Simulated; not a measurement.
One reagent, a row of partners

Four-centre ligand exchange: H₂ meets different compounds of In. Each row is one chosen step, not always the lowest open to these reactants.

Gas-phase electronic energies, without zero-point energy, by CCSD(T) at an estimated basis limit (MP2 extrapolated from triple and quadruple zeta, plus CCSD(T) − MP2 in triple zeta); the program, def2-TZVPP and QZVPP, frozen cores, core potentials past krypton, on PBE0-D4/def2-TZVP structures. Extrapolation: Hartree–Fock as exp(−7.88 √X), correlation as X^−2.97. All energies, in kJ/mol, count from the separated reactants, without counterpoise correction; the start and end structures are the complexes reached by relaxing down from the saddle, and deeper ones may exist. Brackets give SMILES, or, where every atom is bracketed, only which atoms are joined. Steps whose reference was doubtful or whose search ended elsewhere are left out.

| reactants | products | broken | formed | start structure | saddle | end structure | saddle by PBE-D4/TZ |
| --- | --- | --- | --- | --- | --- | --- | --- |
| C₃H₉In ([CH3][In]([CH3])[CH3]) + H₂ | C₂H₇In ([CH3][InH][CH3]) + CH₄ | C–In, H–H | C–H, H–In | -8.1 | 136.8 | -56.0 | 112.3 |
| CH₃Cl₂In ([CH3][In]([Cl])[Cl]) + H₂ | InHCl₂ ([Cl][InH][Cl]) + CH₄ | C–In, H–H | C–H, H–In | -8.9 | 200.4 | -46.7 | 181.3 |
| InH₃SO₂ ([OH][In]([OH])[SH]) + H₂ | InH₃O₂ ([OH][InH][OH]) + H₂S, still joined by a dative In–S bond | H–H, In–S | H–In, H–S | -7.1 | ? | 20.0 | 113.2 |

What is the height of the saddle for InH₃SO₂ ([OH][In]([OH])[SH]) + H₂? (To be estimated.)

By the calculation: 142.5 kJ/mol relative to the separated reactants, between the members at 136.8 and 200.4; above its start structure the barrier is 142.5 − (-7.1) ≈ 149.6 kJ/mol.

How do the PBE-D4 saddles lie against the coupled-cluster estimate?

All lower, by 19.1 to 29.3 kJ/mol.

The T1 diagnostic stays at or below 0.017. The filled d shells of In are correlated in sets not built for that, so values that involve them are less sure.

For scale, one of the runs: CCSD(T)/def2-TZVPP, 297 basis functions, launched by `dft run in.yaml --threads 8 --pin off --events-out ev --progress --plain --max-ram 19148MiB`. Hardware: 8 CPU threads of an Arm Neoverse V2, shared host. Wall time 3.9 min; peak host memory 11 GiB.
